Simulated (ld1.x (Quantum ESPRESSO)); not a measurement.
## Pa, RRKJ: configuration errors across variants

protactinium (Pa), norm-conserving RRKJ (Kleinman–Bylander form), made with ld1.x (Quantum ESPRESSO) 7.5 (PBE, scalar-relativistic). Core [Rn], reference 5f2 6d1 7s2 7p0. Waves: 7p (bound, empty): rc 4.00 bohr; 6d (bound): rc 3.95 bohr; 5f (bound): rc 1.95 bohr; 7s (bound): rc 2.80 bohr. Local part: the s channel. Core correction: Bessel-smoothed model core, default radius (core density twice the valence density).

All-electron excitation energies from the reference (eV): (1) 5f2 6d1 7s1 7p0 6.588; (2) 5f2 6d1 7s0 7p0 18.413; (3) 5f2 6d0 7s0 7p0 36.300; (4) 5f2 6d0 7s2 7p1 1.599; (5) 5f2 6d2 7s1 7p0 1.860; (6) 5f2 6d1 7s0 7p1 10.459; (7) 5f2 6d1 7s0 7p2 6.353.

Errors AE − PS in meV (a dash: test not solved or not reliable):

```tsv
change	(1)	(2)	(3)	(4)	(5)	(6)	(7)	bound ghosts
base	-8.9	-74	-315	-34	-12	-38	-46	none
wave 5f (bound): rc 1.95 bohr becomes 5f (bound): rc 1.32 bohr	-8.9	-74	-315	-35	-12	-38	-46	none
wave 5f (bound): rc 1.95 bohr becomes 5f (bound): rc 1.50 bohr	-8.9	-74	-315	-35	-12	-38	-46	none
wave 5f (bound): rc 1.95 bohr becomes 5f (bound): rc 1.68 bohr	-8.9	-74	-315	-34	-12	-38	-46	none
wave 5f (bound): rc 1.95 bohr becomes 5f (bound): rc 1.84 bohr	-8.9	-74	-315	-34	-12	-38	-46	none
wave 5f (bound): rc 1.95 bohr becomes 5f (bound): rc 2.04 bohr	-8.8	-74	-315	-34	-12	-38	-46	none
wave 5f (bound): rc 1.95 bohr becomes 5f (bound): rc 2.18 bohr	-8.8	-74	-315	-34	-12	-38	-47	none
wave 5f (bound): rc 1.95 bohr becomes 5f (bound): rc 2.60 bohr	-8.7	-74	-322	-35	-12	-39	-47	none
wave 5f (bound): rc 1.95 bohr becomes 5f (bound): rc 2.74 bohr	-8.6	-74	-327	-35	-12	-39	-47	none
wave 5f (bound): rc 1.95 bohr becomes 5f (bound): rc 2.90 bohr	-8.6	-75	-334	-36	-13	-40	-48	none
```

Q: Give the same row for: wave 5f (bound): rc 1.95 bohr becomes 5f (bound): rc 2.38 bohr.

A: -8.7, -74, -317, -34, -12, -38, -47; bound ghosts: none.

Cost: 11 timed runs behind this needed 3.3 to 3.8 s of wall time each (median 3.4 s), on one thread (processor not recorded).
